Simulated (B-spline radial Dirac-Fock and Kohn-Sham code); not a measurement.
Elastic scattering of 27.9 keV positrons by atomic fermium

The computed values come from a B-spline atomic structure program: relativistic (Dirac) partial waves in the static field of the Dirac-Fock atom, without polarisation or absorption potentials.

| θ (°) | dσ/dΩ (a₀²/sr) |
| --- | --- |
| 5 | 12.0 |
| 10 | 1.45 |
| 15 | 0.407 |
| 20 | 0.160 |
| 25 | 0.0788 |
| 30 | 0.0440 |
| 35 | 0.0266 |
| 40 | 0.0171 |
| 45 | 0.0115 |
| 50 | 0.00808 |
| 55 | 0.00587 |
| 60 | 0.00440 |
| 65 | 0.00339 |
| 70 | 0.00267 |
| 75 | 0.00214 |
| 80 | 0.00176 |
| 85 | 0.00146 |
| 90 | 0.00123 |
| 95 | 0.00106 |
| 100 | 0.000917 |
| 105 | 0.000805 |
| 110 | 0.000714 |
| 115 | 0.000640 |
| 120 | 0.000579 |
| 125 | 0.000529 |
| 130 | 0.000488 |
| 135 | 0.000454 |
| 140 | 0.000425 |
| 145 | 0.000402 |
| 150 | 0.000383 |
| 155 | 0.000368 |
| 160 | 0.000356 |
| 165 | 0.000347 |
| 170 | 0.000340 |
| 175 | 0.000337 |

The total elastic cross section is 2.15 a₀², the first transport cross section 0.0295 a₀² and the second, weighted with (3/2) sin²θ, 0.0665 a₀². The mean deflection is ⟨1 − cos θ⟩ = 0.0137, and 0.19 % of the collisions scatter beyond 90°.

Phase shifts modulo π (rad) for κ = −1 to −5: 1.476, -0.630, 0.057, 0.543, 0.906.
